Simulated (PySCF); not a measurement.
A survey of 33S NMR shifts

Computational details: shieldings: GIAO PBE0/pcSseg-1, structure optimised with GFN2-xTB, in PySCF 2.14.0 with density-fitted response routines (gas phase, non-relativistic, a single conformation, averaged over atoms made equivalent by symmetry, fast rotation or ring inversion).

Shieldings were converted by a linear fit to measured shifts: 33S (scatter 33.3 ppm rms vs sulfate, solution or neat liquid). Occasional misses reach two or three times the rms, and more in compound classes unlike the fitted ones.

Question: Give the 33S shifts of `O=S(=O)(Cl)c1cccc(F)c1`, `C=C([SiH2]OC(C)=S)SC`, `CCc1sc(C)pc1F`, `CN[Si@@]1(C#N)CC[C@@H]1SC`, `O=S(=O)(Cl)c1ccc(F)cc1`.

Answer: 
```
                                                    compound           environment  δ (ppm)
                                      O=S(=O)(Cl)c1cccc(F)c1       sulfonyl sulfur      -13
[CH2:1]=[C:2]([SiH2:3][O:4][C:5]([CH3:6])=[S:7])[S:8][CH3:9]     S7: thione sulfur      151
[CH2:1]=[C:2]([SiH2:3][O:4][C:5]([CH3:6])=[S:7])[S:8][CH3:9]    S8: sulfide sulfur     -291
                                               CCc1sc(C)pc1F  aromatic ring sulfur      -40
                                   CN[Si@@]1(C#N)CC[C@@H]1SC        sulfide sulfur     -304
                                      O=S(=O)(Cl)c1ccc(F)cc1       sulfonyl sulfur      -12
```

Cost: 5 timed runs behind this (PBE0/pcSseg-1 NMR shielding; inputs of 15 to 22 atoms) took 35 to 96 s of wall time each (median 48 s), on one thread of various Arm Neoverse and Intel Xeon processors (where recorded). Some hosts were shared with other jobs, which can slow a run.
